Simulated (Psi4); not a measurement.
CH3O3Re (SMILES [CH3][Re](=[O])(=[O])=[O]), singlet, geometry from GFN2-xTB (such geometries of metal compounds can be far from the true shape) (core potentials on Re).

Input for Psi4:
```
memory 2 GB

molecule {
0 1
Re    0.06874118   -0.12694771   -0.06206747
O     1.20409994    0.71141375   -0.92250863
O     0.49430691   -0.80148520    1.38573825
O    -1.28320559   -0.67670116   -0.83812129
C    -0.89001532    1.64363512    0.80360865
H    -0.15488768    2.19502798    1.39106321
H    -1.71349648    1.32519993    1.44394246
H    -1.26872215    2.27322082   -0.00246365
}

set {
  basis def2-sv(p)
}

energy('pbe')
print_variables()
```

**Question.** Estimate the nuclear repulsion energy that PBE/def2-SV(P) (Psi4) returns for this input.

**Answer.** 229.0986 Eh

**Question.** Predict the number of basis functions from PBE/def2-SV(P).

**Answer.** 87

**Question.** Give the dipole moment at the level PBE/def2-SV(P).

**Answer.** 1.57 D

**Question.** What is the computed total energy (PBE/def2-SV(P))?

**Answer.** -343.4821 Eh
